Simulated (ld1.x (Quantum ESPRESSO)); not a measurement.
**Ta TM: all-electron and pseudo phase curves**

* Element: tantalum
* Generator: ld1.x (Quantum ESPRESSO) 7.5
* Type: norm-conserving Troullier–Martins (Kleinman–Bylander form)
* Functional: PBEsol
* Relativity: scalar-relativistic
* Frozen core: [Kr] 4d10 4f14
* Valence charge: 13
* Reference configuration: 5s2 5p6 5d3 6s0 6p0 (charge +2)
* Partial waves: 5p (bound): rc 1.20 bohr; 5d (bound): rc 2.25 bohr; 5s (bound): rc 1.70 bohr
* Local potential: the s channel
* Core correction: a·sin(br)/r model core inside 0.64 bohr

The phase is arctan(r·u′/u) with u = r·R(r), unwrapped; energies in Ry, scanned from -9 to 5 Ry. A pole is an energy at which the radial function vanishes at the test radius. The pseudo phase is shifted by a multiple of π to meet the all-electron one at the reference energy, and phase errors are pseudo minus all-electron; the curves can meet again beyond the range given. Levels narrower than the energy grid can be missing from the lists of poles.

| channel | radius (bohr) | reference energy (Ry) | poles, all-electron | poles, pseudo | unbroken range about the reference energy with phases within 0.05 rad | phase error 1 Ry above the reference energy (rad) |
| --- | --- | --- | --- | --- | --- | --- |
| s | 2.44 | -6.51 | -6.45, 2.33 | -6.45, 0.79 | below -2.7 | -0.002 |
| p | 2.44 | -4.04 | -3.83, 4.31 | -3.83, 3.93 | below -0.2 | -0.001 |
| d | 2.44 | -1.35 | -0.41 | -0.41 | below 3.0 | -0.000 |

Phases in the p channel:

| E (Ry) | all-electron | pseudo |
| --- | --- | --- |
| -9.00 | 1.412 | 1.412 |
| -8.52 | 1.406 | 1.406 |
| -8.04 | 1.399 | 1.399 |
| -7.56 | 1.390 | 1.390 |
| -7.08 | 1.380 | 1.380 |
| -6.60 | 1.367 | 1.367 |
| -6.12 | 1.351 | 1.351 |
| -5.64 | 1.327 | 1.327 |
| -5.16 | 1.288 | 1.287 |
| -4.68 | 1.187 | 1.186 |
| -4.20 | -0.257 | -0.259 |
| -3.72 | -1.629 | -1.629 |
| -3.24 | -1.738 | -1.738 |
| -2.76 | -1.794 | -1.795 |
| -2.28 | -1.845 | -1.847 |
| -1.80 | -1.906 | -1.908 |
| -1.32 | -1.990 | -1.996 |
| -0.84 | -2.129 | -2.142 |
| -0.36 | -2.400 | -2.435 |
| 0.12 | -2.990 | -3.081 |
| 0.60 | -3.770 | -3.857 |
| 1.08 | -4.202 | -4.251 |
| 1.56 | -4.402 | -4.434 |
| 2.04 | -4.511 | -4.535 |
| 2.52 | -4.579 | -4.600 |
| 3.00 | -4.627 | -4.647 |
| 3.48 | -4.664 | -4.683 |
| 3.96 | -4.694 | -4.714 |
| 4.44 | -4.719 | -4.742 |
| 4.92 | -4.742 | -4.769 |

Run time: the calculation behind this needed 2 s (wall time) on one thread (processor not recorded).
